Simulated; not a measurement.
Species: At2+. Configuration: [Xe] 4f14 5d8 6s2 6p5 (not the ground configuration).

All-electron calculation, scalar-relativistic Kohn-Sham, PBEsol, spin-polarised, spherical densities, finite nucleus; open shells are filled with parallel spins first (spin-orbit coupling, left out, can overturn this in heavy ions); Fermi nuclear charge, rms radius 5.5391 fm. Program: a radial shooting solver on a logarithmic mesh with Libxc functionals.

Energy parts (hartree):
| part | energy |
|---|---|
| total | -22850.1120 |
| kinetic | 26084.5727 |
| electron-nucleus | -57149.5598 |
| Hartree | 8618.6613 |
| exchange-correlation | -403.7861 |

Orbitals (lengths in bohr, moments of r in powers of bohr; <r^-3> diverges for s and p1/2; r(90%) holds 90 % of the orbital's charge):
orbital,occ.,eigenvalue (hartree),r(90%),<r^2>,<r^-3>,<r>
1s up,1,-3522.748,0.0281,0.0003254,-,0.01529
1s down,1,-3522.747,0.0281,0.0003254,-,0.01529
2s up,1,-639.7623,0.100,0.004913,-,0.06433
2s down,1,-639.7513,0.100,0.004913,-,0.06433
2p up,3,-544.6263,0.0961,0.004237,34160,0.05883
2p down,3,-544.6167,0.0961,0.004237,34160,0.05883
3s up,1,-157.0344,0.244,0.03153,-,0.1660
3s down,1,-157.0288,0.244,0.03153,-,0.1660
3p up,3,-130.0296,0.252,0.03295,8034,0.1685
3p down,3,-130.0236,0.252,0.03295,8034,0.1685
3d up,5,-103.6716,0.237,0.02732,952.5,0.1528
3d down,5,-103.6629,0.237,0.02732,952.4,0.1528
4s up,1,-37.91225,0.520,0.1490,-,0.3634
4s down,1,-37.90101,0.520,0.1490,-,0.3634
4p up,3,-29.06146,0.562,0.1714,2019,0.3885
4p down,3,-29.05056,0.562,0.1713,2019,0.3885
4d up,5,-19.18892,0.603,0.1903,213.8,0.4064
4d down,5,-19.17624,0.603,0.1902,213.9,0.4063
4f up,7,-8.38430,0.656,0.2066,45.06,0.4173
4f down,7,-8.36936,0.655,0.2061,45.12,0.4169
5s up,1,-8.04947,1.11,0.6883,-,0.7847
5s down,1,-7.99213,1.11,0.6865,-,0.7836
5p up,3,-5.46523,1.27,0.8806,420.3,0.8855
5p down,3,-5.40006,1.27,0.8792,422.3,0.8846
5d up,5,-2.55729,1.59,1.337,33.49,1.083
5d down,3,-2.48909,1.60,1.342,33.49,1.084
6s up,1,-1.56348,2.56,3.603,-,1.796
6s down,1,-1.51769,2.58,3.648,-,1.807
6p up,3,-0.97849,3.16,5.421,62.80,2.199
6p down,2,-0.94232,3.20,5.539,61.00,2.222
7s up,0,-0.43668,5.82,18.84,-,4.116
7s down,0,-0.42453,5.91,19.46,-,4.183
5f up,0,-0.28866,4.45,8.705,1.314,2.625
5f down,0,-0.25563,4.96,10.70,1.078,2.898

The highest occupied level is 6p down at -25.642 eV. The electron density at the nucleus is 3.802e+06 e/bohr^3 (large components only).

The run behind this took 0.32 s of wall time on one thread (processor not recorded).
